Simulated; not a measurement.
The same molecule with X = Mg, Zn, Cd. PBE0-D4/def2-TZVP geometries, multiplicity 1. Each molecule was computed in one conformer, which needn't be the lowest.

Elements past krypton have def2 core potentials. Scalar relativity is left out up to krypton.

```tsv
X	molecule	mean X–N bond length / Å	mean X–O bond length / Å	HOMO–LUMO gap (PBE0/def2-TZVPP) / eV	size of the dipole moment (PBE/def2-TZVPP) / D	LUMO energy (PBE0/def2-TZVPP) / eV
Mg	`C[O][Mg][NH2]`	1.881	1.762	5.43	0.71	-0.90
Zn	`C[O][Zn][NH2]`	1.810	1.768	6.44	2.01	-0.64
```

Problem. Give the row for X = Cd, `C[O][Cd][NH2]`. (Estimate.)

Solution. The calculation gave: 
| X | molecule | mean X–N bond length / Å | mean X–O bond length / Å | HOMO–LUMO gap (PBE0/def2-TZVPP) / eV | size of the dipole moment (PBE/def2-TZVPP) / D | LUMO energy (PBE0/def2-TZVPP) / eV |
| --- | --- | --- | --- | --- | --- | --- |
| Cd | `C[O][Cd][NH2]` | 2.002 | 1.965 | 6.05 | 1.16 | -0.94 |

From Mg to Cd the mean X–N bond length isn't monotonic: highest at Cd, lowest at Zn; the mean X–O bond length rises at each step, by 0.203 Å in all; the HOMO–LUMO gap (PBE0/def2-TZVPP) isn't monotonic: highest at Zn, lowest at Mg; the LUMO energy (PBE0/def2-TZVPP) isn't monotonic: highest at Zn, lowest at Cd. Bonds lengthen as the atom grows down the group. Dipoles are sizes alone, and their direction can turn along the series.

Positive LUMOs are unbound, so they and the gaps depend on the basis.

Wall-clock times of runs on species here (9 atoms): PBE0-D4/def2-TZVPP single point (3 runs), 0.9 to 2.4 s each; PBE0-D4/def2-TZVP relaxation (3 runs), 14 to 52 s each; PBE0-D4/def2-TZVP vibrational analysis (3 runs), 45 to 92 s each. They ran on 4 threads of various AMD EPYC and Arm Neoverse processors. The hosts were shared with other jobs. The program was a development build.
